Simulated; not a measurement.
Reaction (redistribution): `B[Se]C=O` + `FC[O][SnH3]` → `B[Se]CF` + `O=C[O][SnH3]`

Gas-phase electronic energies from the program, PBE0-D4/def2-TZVP geometries. CCSD(T)/CBS is the MP2 limit (def2-TZVPP, def2-QZVPP) plus CCSD(T) − MP2 in def2-TZVPP, frozen cores. DFT in def2-TZVPP. B3LYP here is the variant with VWN-RPA as its local correlation; programs differ in this. HSE06 is defined as in plane-wave codes. def2 core potentials past Kr. For Se, Sn outer-core shells are correlated without core-valence functions, which leaves a few kJ/mol of doubt a bond. Scalar relativity is left out up to krypton. One conformer a species, not always the lowest.

`B[Se]C=O`:

```xyz
7

B    -0.221   -1.378    0.288
Se    0.425   -0.371   -1.186
C     0.246    1.392   -0.351
O     0.534    2.407   -0.888
H    -0.276   -2.561    0.183
H    -0.553   -0.797    1.277
H    -0.155    1.309    0.678
```

`FC[O][SnH3]`:

Cartesian coordinates in Å:
```
F -0.576 -0.927 1.508
C -1.207 -0.753 0.272
O -0.818 0.409 -0.305
Sn 1.128 0.827 -0.375
H -0.940 -1.643 -0.316
H -2.284 -0.724 0.470
H 1.919 -0.635 -0.753
H 1.188 1.972 -1.630
H 1.590 1.472 1.128
```

`B[Se]CF`:

Z-matrix (Å, degrees):
```
C
Se 1 1.956
F 1 1.367 2 111.0
H 1 1.091 2 108.0 3 119.1
H 1 1.090 2 108.1 3 -120.0
B 2 1.893 1 100.4 3 98.5
H 6 1.191 2 116.8 1 -179.5
H 6 1.192 2 119.9 1 1.2
```

`O=C[O][SnH3]`:

```xyz
8

O    -1.438   -0.649    0.724
C    -1.373   -0.523   -0.481
O    -0.334   -0.046   -1.101
Sn    1.071    0.412    0.328
H    -2.196   -0.805   -1.153
H     1.548   -1.017    1.104
H     0.459    1.639    1.324
H     2.263    0.990   -0.745
```

Is it downhill or uphill in electronic energy at CCSD(T)/CBS, and by how much? (An estimate is asked.)

The program gave: Downhill: ΔE = -0.67 eV.

What do these levels give: BLYP-D4, r2SCAN-D4, HSE06-D4, BHLYP-D4, PBE, revPBE, B3LYP, r2SCANh, r2SCAN0, CCSD(T)/def2-SVP, HF/def2-TZVPP, CCSD/def2-TZVPP? (Estimate.)

The calculation gave: BLYP-D4 -0.58, r2SCAN-D4 -0.66, HSE06-D4 -0.68, BHLYP-D4 -0.66, PBE -0.64, revPBE -0.62, B3LYP -0.62, r2SCANh -0.67, r2SCAN0 -0.69, CCSD(T)/def2-SVP -0.65, HF/def2-TZVPP -0.67, CCSD/def2-TZVPP -0.66 eV.

What do rigid-rotor, harmonic-oscillator terms from PBE0-D4/def2-TZVP frequencies (298.15 K, 1 bar) make of the CCSD(T)/CBS value? (An estimate is asked.)

The program gave: ΔZPE = +0.03 eV, ΔH = -0.65 eV, ΔS = -6 J/(mol·K), ΔG = -0.63 eV.

Largest T1 diagnostic among the species: 0.017.

Leaving LDA and LC-ωPBE aside and taking each functional with its dispersion term where it has one, the values, not all of them listed here, spread over 0.13 eV, from PBE-QIDH to BLYP-D4. LDA lies −0.08 eV from PBE without D4. From r2SCAN to r2SCAN0 (25 % exact exchange), in def2-TZVPP and without D4, ΔE moves by −0.03 eV.

Wall times of runs on species here (7 to 9 atoms): BLYP-D4/def2-TZVPP single point (4 runs), 1.6 to 3.2 s each; PBE0-D4/def2-TZVPP single point (4 runs), 1.4 to 4.1 s each; CCSD(T)/def2-SVP single point (4 runs), 5.5 to 8 s each; r2SCAN-D4/def2-TZVPP single point (4 runs), 2.2 to 7.5 s each; PBE0-D4/def2-TZVP relaxation (4 runs), 42 to 87 s each; PBE0-D4/def2-TZVP vibrational analysis (4 runs), 99 s to 2.4 min each. They ran on 2 to 4 threads of Arm Neoverse V1 or Intel Xeon Platinum 8488C (where recorded). Some hosts were shared, and the program was a development build.
